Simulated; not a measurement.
Reaction (redistribution): `O[SiH](O)C#[C][GeH3]` + `C[SiH2]O` → `C[SiH2][SiH](O)O` + `OC#[C][GeH3]`

Calculated with an electronic-structure code (gas phase, PBE0-D4/def2-TZVP geometries, no zero-point term in ΔE). CBS: MP2 limit from def2 TZ/QZ plus the TZ coupled-cluster correction, frozen cores. This one scheme is used for every species. DFT in def2-TZVPP. B3LYP here is the variant with VWN-RPA as its local correlation; programs differ in this. For Ge outer-core shells are correlated without core-valence functions, which leaves a few kJ/mol of doubt a bond. Scalar relativity is left out up to krypton. One conformer a species, not always the lowest.

```json
{"level": "PBE-D4", "ΔE (kJ/mol)": "202.3", "difference from CCSD(T)/CBS": "-47.3"}
{"level": "r2SCAN-D4", "ΔE (kJ/mol)": "231.1", "difference from CCSD(T)/CBS": "-18.5"}
{"level": "PBE0-D4", "ΔE (kJ/mol)": "212.9", "difference from CCSD(T)/CBS": "-36.7"}
{"level": "B3LYP-D4", "ΔE (kJ/mol)": "231.2", "difference from CCSD(T)/CBS": "-18.4"}
{"level": "ωB97X-V", "ΔE (kJ/mol)": "228.3", "difference from CCSD(T)/CBS": "-21.3"}
{"level": "ωB97M-V", "ΔE (kJ/mol)": "240.4", "difference from CCSD(T)/CBS": "-9.2"}
{"level": "B2PLYP", "ΔE (kJ/mol)": "244.9", "difference from CCSD(T)/CBS": "-4.7"}
{"level": "PBE", "ΔE (kJ/mol)": "203.2", "difference from CCSD(T)/CBS": "-46.4"}
{"level": "r2SCAN", "ΔE (kJ/mol)": "231.3", "difference from CCSD(T)/CBS": "-18.3"}
{"level": "PBE0", "ΔE (kJ/mol)": "213.7", "difference from CCSD(T)/CBS": "-35.9"}
{"level": "B3LYP", "ΔE (kJ/mol)": "232.5", "difference from CCSD(T)/CBS": "-17.1"}
{"level": "HF/def2-TZVPP", "ΔE (kJ/mol)": "258.6", "difference from CCSD(T)/CBS": "9.0"}
{"level": "MP2/def2-TZVPP", "ΔE (kJ/mol)": "259.3", "difference from CCSD(T)/CBS": "9.7"}
{"level": "SCS-MP2/def2-TZVPP", "ΔE (kJ/mol)": "258.8", "difference from CCSD(T)/CBS": "9.2"}
{"level": "CCSD/def2-TZVPP", "ΔE (kJ/mol)": "247.9", "difference from CCSD(T)/CBS": "-1.7"}
{"level": "CCSD(T)/def2-TZVPP", "ΔE (kJ/mol)": "245.9", "difference from CCSD(T)/CBS": "-3.7"}
{"level": "HF/def2-QZVPP", "ΔE (kJ/mol)": "260.7", "difference from CCSD(T)/CBS": "11.1"}
{"level": "MP2/def2-QZVPP", "ΔE (kJ/mol)": "262.2", "difference from CCSD(T)/CBS": "12.6"}
{"level": "SCS-MP2/def2-QZVPP", "ΔE (kJ/mol)": "261.7", "difference from CCSD(T)/CBS": "12.1"}
{"level": "HF/CBS(def2)", "ΔE (kJ/mol)": "261.0", "difference from CCSD(T)/CBS": "11.4"}
{"level": "MP2/CBS(def2)", "ΔE (kJ/mol)": "263.0", "difference from CCSD(T)/CBS": "13.4"}
{"level": "CCSD/CBS(def2)", "ΔE (kJ/mol)": "251.5", "difference from CCSD(T)/CBS": "1.9"}
{"level": "CCSD(T)/CBS", "ΔE (kJ/mol)": "249.6", "difference from CCSD(T)/CBS": "0"}
```

Largest T1 diagnostic among the species: 0.013.

From PBE to PBE0 (25 % exact exchange), in def2-TZVPP and without D4, ΔE moves by +10.6 kJ/mol.

CCSD(T)/CBS has its own doubt, a few kJ/mol and more with outer-core shells, so smaller differences from it don't rank the levels.

Wall-clock times of runs on species here (8 to 13 atoms): PBE0-D4/def2-TZVPP single point (4 runs), 1.5 to 3.2 s each on 2 threads, plus one NVIDIA H100 GPU for 2 of the runs; B3LYP-D4/def2-TZVPP single point (4 runs), 1.7 to 5.5 s each on 2 threads, plus one NVIDIA H100 GPU for 2 of the runs; MP2/def2-QZVPP single point (3 runs), 2.5 to 22 s each on 2 threads, plus one NVIDIA H100 GPU for 2 of the runs; CCSD(T)/def2-QZVPP single point, 12 s on one NVIDIA H100 GPU, with 2 threads; PBE0-D4/def2-TZVP relaxation (4 runs), 21 to 46 s each on 2 threads, plus one NVIDIA H100 GPU for 2 of the runs; PBE0-D4/def2-TZVP vibrational analysis (2 runs), 2.1 min each on 2 threads. They ran on AMD EPYC 7R13 or Arm Neoverse V2 (where recorded). Some hosts and some GPUs were shared, and the program was a development build.
